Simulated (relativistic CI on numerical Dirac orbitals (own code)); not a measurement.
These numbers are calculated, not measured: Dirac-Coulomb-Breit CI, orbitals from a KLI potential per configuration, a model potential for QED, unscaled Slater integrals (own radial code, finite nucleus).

CI space (outside the closed core [Ar] 3d10): 4s²4p⁶4d⁶, 4s²4p⁶4d⁵4f, 4s²4p⁵4d⁷, 4s²4p⁵4d⁶4f, 4s4p⁶4d⁷, 4s4p⁶4d⁶4f, 4s²4p⁶4d⁵5s, 4s²4p⁶4d⁴4f5s, 4s²4p⁶4d⁵5d, 4s²4p⁶4d⁵6s, 4s4p⁶4d⁶5s, 4p⁶4d⁸, 4p⁵4d⁹, 4p⁵4d⁸4f, 4s²4p⁶4d⁴5s², 4s²4p⁶4d³4f5s², 4s²4p⁵4d⁴4f5s², 4s4p⁶4d⁴4f5s². Double excitations out of closed p, d and f shells are left out; levels of such configurations are missing from the list, as are those of other unlisted configurations, and high levels can miss mixing partners.

At this charge energies of transitions that change n are usually good to better than 1 %, and those within a shell (Δn = 0) to a few per cent.

Outline of the computed level scheme of Cn LXXI. Lowest level of each configuration: 4s²4p⁶4d⁶ ³F4 at 0.000 eV; 4s²4p⁶4d⁵4f ³H°4 at 371.425 eV; 4s²4p⁵4d⁷ ⁵G°6 at 476.677 eV.

Some strong electric-dipole decays among the lowest 45 levels: 4s²4p⁶4d⁵4f ³G°5 → 4s²4p⁶4d⁶ ³F4 (7.8e+11 s⁻¹); 4s²4p⁶4d⁵4f ³F°3 → 4s²4p⁶4d⁶ ³P2 (5.2e+11 s⁻¹); 4s²4p⁶4d⁵4f ³D°1 → 4s²4p⁶4d⁶ ³P0 (4.0e+11 s⁻¹); 4s²4p⁶4d⁵4f ³D°2 → 4s²4p⁶4d⁶ ³P2 (2.5e+11 s⁻¹); 4s²4p⁶4d⁵4f ³D°1 → 4s²4p⁶4d⁶ ³P2 (1.6e+11 s⁻¹); 4s²4p⁶4d⁵4f ³F°4 → 4s²4p⁶4d⁶ ³F4 (1.5e+11 s⁻¹); 4s²4p⁶4d⁵4f ³F°3 → 4s²4p⁶4d⁶ ³F4 (5.6e+10 s⁻¹); 4s²4p⁶4d⁵4f ³H°4 → 4s²4p⁶4d⁶ ³F4 (2.1e+10 s⁻¹).

LS names give the leading component of a level, which can be under half, so a name can repeat, a term be missing and a line seem to break the LS rules.

The run behind this took 16 s of wall time on one thread of Intel Xeon Platinum 8259CL (Skylake/Cascade Lake). The host was shared with other jobs.
